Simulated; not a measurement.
A set of 12 reactions (ligand exchange), with CCSD(T)/CBS values in kJ/mol:

```json
{"reaction": "`C#[C][Al]([CH3])[CH3]` + `OB(O)S` → `[CH3][Al]([CH3])[S]B(O)O` + `C#C`", "ΔE": "-54.1"}
{"reaction": "`O[SiH]([SiH3])O[SiH3]` + `CNC` → `CN(C)[SiH3]` + `O[SiH](O)[SiH3]`", "ΔE": "57.6"}
{"reaction": "`[SiH3][GeH]1[CH2][NH]1` + `BNC=C` → `BN([SiH3])C=C` + `[CH2]1[NH][GeH2]1`", "ΔE": "-3.1"}
{"reaction": "`O=C[SiH]([SiH3])Cl` + `OB(Cl)CF` → `FCB(Cl)O[SiH3]` + `O=C[SiH2]Cl`", "ΔE": "-95.5"}
{"reaction": "`BC(F)BC` + `CCNC` → `BN(C)CC` + `CBCF`", "ΔE": "-139.4"}
{"reaction": "`[GeH3][SiH2][SiH2][SiH2][GeH3]` + `N=CBO` → `OB/C=[N]/[GeH3]` + `[SiH3][SiH2][SiH2][GeH3]`", "ΔE": "42.3"}
{"reaction": "`CC(C)[NH][Hf]([Cl])([Cl])[Cl]` + HCl → `[Cl][Hf]([Cl])([Cl])[Cl]` + `CC(C)N`", "ΔE": "-71.1"}
{"reaction": "`C[N]([GeH3])[SiH2]F` + `[SiH3]S` → `F[SiH2]S[SiH3]` + `C[NH][GeH3]`", "ΔE": "14.3"}
{"reaction": "`NC([SiH3])S[SiH3]` + `CO[Si](O)(O)O` → `CO[Si](O)(O)O[SiH3]` + `NCS[SiH3]`", "ΔE": "-111.4"}
{"reaction": "`BC=S` + `C[SiH](F)P` → `BP[SiH](C)F` + `C=S`", "ΔE": "-17.5"}
{"reaction": "`FC[SiH](F)F` + `CC(=O)O` → `CC(=O)O[SiH](F)F` + `CF`", "ΔE": "-122.1"}
{"reaction": "`CBC[SiH2]C` + `OB(O)O` → `C[SiH2]OB(O)O` + `CBC`", "ΔE": "-82.3"}
```

Gas-phase electronic energies from the program, PBE0-D4/def2-TZVP geometries. CCSD(T)/CBS adds triple-zeta CCSD(T) − MP2 to the extrapolated MP2 energy (def2 sets, frozen cores). This one scheme is used for every species. DFT in def2-TZVPP. B3LYP here is the variant with VWN-RPA as its local correlation; programs differ in this. def2 core potentials past Kr. For Ge, Hf outer-core shells are correlated without core-valence functions, which leaves a few kJ/mol of doubt a bond. Scalar relativity is left out up to krypton. One conformer a species, not always the lowest. Close contacts that the SMILES don't draw, and that count in the energies: S···B 2.17 Å in `BC=S`.

Give the mean, mean absolute and largest difference (level minus CCSD(T)/CBS, kJ/mol) for: B3LYP-D4, B2PLYP, PBE, PBE0, B3LYP, HF/def2-TZVPP, MP2/def2-TZVPP, SCS-MP2/def2-TZVPP, CCSD(T)/def2-TZVPP, HF/def2-QZVPP, MP2/def2-QZVPP, SCS-MP2/def2-QZVPP, HF/CBS(def2), MP2/CBS(def2). (Estimate.)

The program gave:
| level | mean | mean absolute | largest |
| --- | --- | --- | --- |
| B3LYP-D4 | 0.9 | 2.6 | 5.5 |
| B2PLYP | -1.2 | 4.3 | -11.0 |
| PBE | 8.3 | 13.4 | 28.5 |
| PBE0 | 5.0 | 9.5 | 19.7 |
| B3LYP | -0.1 | 7.1 | -15.6 |
| HF/def2-TZVPP | -10.6 | 18.3 | -35.3 |
| MP2/def2-TZVPP | -1.1 | 3.6 | -6.4 |
| SCS-MP2/def2-TZVPP | -2.9 | 5.3 | -12.8 |
| CCSD(T)/def2-TZVPP | 0.6 | 1.9 | 5.9 |
| HF/def2-QZVPP | -11.5 | 19.6 | -37.8 |
| MP2/def2-QZVPP | -1.8 | 3.0 | -7.6 |
| SCS-MP2/def2-QZVPP | -3.6 | 4.9 | -12.6 |
| HF/CBS(def2) | -11.6 | 19.8 | -38.1 |
| MP2/CBS(def2) | -1.7 | 2.8 | -7.0 |

The largest T1 diagnostic in the set is 0.021, for `BC=S` (customary mark 0.02).

CCSD(T)/CBS is a level of theory with its own doubt, and the functionals carry their triple-zeta basis error, so these figures describe this set and don't rank the functionals.

Wall times of runs on species here (2 to 17 atoms): PBE0-D4/def2-TZVPP single point (48 runs), 0.2 to 11 s each on 2 to 8 threads, plus one NVIDIA H100 GPU for 9 of the runs; B3LYP-D4/def2-TZVPP single point (48 runs), 0.25 to 18 s each on 2 to 8 threads, plus one NVIDIA H100 GPU for 9 of the runs; CCSD(T)/def2-QZVPP single point (8 runs), 0.95 s to 3.9 min each on 2 threads, plus one NVIDIA H100 GPU for 3 of the runs; PBE0-D4/def2-TZVP relaxation (48 runs), 0.65 s to 2.6 min each on 2 to 8 threads, plus one NVIDIA H100 GPU for 11 of the runs; CCSD(T)/def2-TZVPP single point (48 runs), 0.25 s to 14 min each on 2 to 8 threads, plus one NVIDIA H100 GPU for 13 of the runs; PBE0-D4/def2-TZVP vibrational analysis (36 runs), 1.5 s to 17 min each on 2 to 8 threads, plus one NVIDIA H100 GPU for 6 of the runs. They ran on various AMD EPYC, Arm Neoverse and Intel Xeon processors (where recorded). Some hosts and some GPUs were shared, so the times are rough. The program was a development build.
